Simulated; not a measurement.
# CH9NOSi2: where a starting geometry ends

The starting geometry of this gas-phase singlet was optimised with GFN2-xTB; its bonds are those of `CN([SiH3])[SiH2]O`.

```yaml
atoms:
  - { symbol: C, position_ang: [-0.5594, -1.1663, -1.5220] }
  - { symbol: N, position_ang: [0.1545, -0.4349, -0.4918] }
  - { symbol: O, position_ang: [-0.6065, -2.2554, 1.4347] }
  - { symbol: Si, position_ang: [1.1248, 0.8862, -1.0539] }
  - { symbol: Si, position_ang: [-0.3897, -0.6716, 1.1426] }
  - { symbol: H, position_ang: [0.1102, -1.4009, -2.3510] }
  - { symbol: H, position_ang: [-1.3980, -0.5866, -1.9191] }
  - { symbol: H, position_ang: [-0.9546, -2.0975, -1.1194] }
  - { symbol: H, position_ang: [1.9020, 1.3556, 0.0861] }
  - { symbol: H, position_ang: [0.2966, 1.9693, -1.6036] }
  - { symbol: H, position_ang: [1.9794, 0.3491, -2.1198] }
  - { symbol: H, position_ang: [-1.7387, -0.1764, 1.3914] }
  - { symbol: H, position_ang: [0.6506, -0.0950, 1.9847] }
  - { symbol: H, position_ang: [0.1079, -2.8777, 1.3242] }
```

Problem. Predict what it relaxes into with PBE0-D3(BJ)/def2-SVP.

Solution. It keeps its bonds, and is `CN([SiH3])[SiH2]O`.

The energy falls by 0.16 eV over 12 steps:

```json
{"step": "1", "E − E(last) (eV)": "0.159"}
{"step": "2", "E − E(last) (eV)": "0.035"}
{"step": "3", "E − E(last) (eV)": "0.019"}
{"step": "5", "E − E(last) (eV)": "0.007"}
{"step": "6", "E − E(last) (eV)": "0.004"}
{"step": "7", "E − E(last) (eV)": "0.002"}
{"step": "8", "E − E(last) (eV)": "0.001"}
{"step": "10", "E − E(last) (eV)": "0.000"}
{"step": "11", "E − E(last) (eV)": "0.000"}
{"step": "12", "E − E(last) (eV)": "0.000"}
```

Final geometry (Å):

| atom | x (Å) | y (Å) | z (Å) |
| --- | --- | --- | --- |
| C | -0.7283 | -1.0769 | -1.5644 |
| N | 0.0183 | -0.3913 | -0.5117 |
| O | -0.3104 | -2.3459 | 1.4877 |
| Si | 1.1941 | 0.7942 | -1.0178 |
| Si | -0.4475 | -0.7243 | 1.1299 |
| H | -0.0674 | -1.3672 | -2.3995 |
| H | -1.5410 | -0.4552 | -1.9821 |
| H | -1.1778 | -2.0063 | -1.1801 |
| H | 1.9151 | 1.2961 | 0.1866 |
| H | 0.5617 | 1.9495 | -1.7328 |
| H | 2.1651 | 0.1691 | -1.9723 |
| H | -1.8917 | -0.4527 | 1.3658 |
| H | 0.4205 | 0.1333 | 1.9885 |
| H | 0.5681 | -2.7246 | 1.3852 |

The end wasn't checked by frequencies. Run with an electronic-structure code, 44 s on 2 threads of Intel(R) Xeon(R) Processor @ 2.70GHz, with other jobs on the host.
